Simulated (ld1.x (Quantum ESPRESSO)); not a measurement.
Pr (Z = 59): RRKJ pseudisation with LDA (PZ), scalar-relativistic reference atom.

ld1.x (Quantum ESPRESSO) 7.5 input, shortened:

```
&input
   title='Pr', zed=59., rel=1, dft='PZ', iswitch=3,
   config='[Xe] 4f3 5d0 6s1 6p0'
 /
 &inputp
   pseudotype=2, tm=.false., lloc=0,
   nlcc=.true.
 /
4
5P  2  1   6.00   0.00  2.80  2.80  0.0
5D  3  2   0.00   0.00  3.60  3.60  0.0
4F  4  3   3.00   0.00  1.00  1.00  0.0
5S  1  0   2.00   0.00  2.20  2.20  0.0
 &test
   configts(1)='4f3 5s2 5p6 5d0 6s1 6p0'
 /
```

Occupied shells without a wave of their own: 6s. They enter only through the test configuration that unscreens the potential, and ld1.x also counts them in the model core charge.

(1) Estimate the cutoffs (Ry, on a coarse ladder) from which the occupation-weighted sum of valence levels, in a spherical-Bessel basis at the reference potential, stays within 10 and 1 mRy of its value at 400 Ry.

(2) What does a ghost test show?

(3) Which valence shell sets the plane-wave cutoff?

Results:

(1) 200 Ry and 260 Ry.

(2) No extra level below or beside the all-electron valence levels (p, d, f, s tested).

(3) 4f: its level needs 230 Ry to come within 1 mRy, against 35 Ry for 5s.

Its largest configuration-test error is -2001 meV (4f2 5s2 5p6 5d0 6s0 6p0), which is poor. 4 of 9 tests not solved or not reliable. Not counted: 4f3 5s2 5p6 5d0 6s2 6p0 (solver errors, printed error -1291 eV); 4f3 5s2 5p6 5d0 6s2 6p0 (spin-polarised) (pseudo-atom not self-consistent, printed error -1256 eV); 4f3 5s2 5p6 5d1 6s1 6p0 (pseudo-atom not self-consistent, printed error -1255 eV); 1 more.

ld1.x takes every shell without a wave as core, so the model core holds the 6s electrons as well and exchange and correlation see them twice. This cancels in the reference configuration, but the file is broken for other ones, and its errors say nothing about a proper core correction.

The run behind this took 9.2 s (wall time) on one thread (processor not recorded).
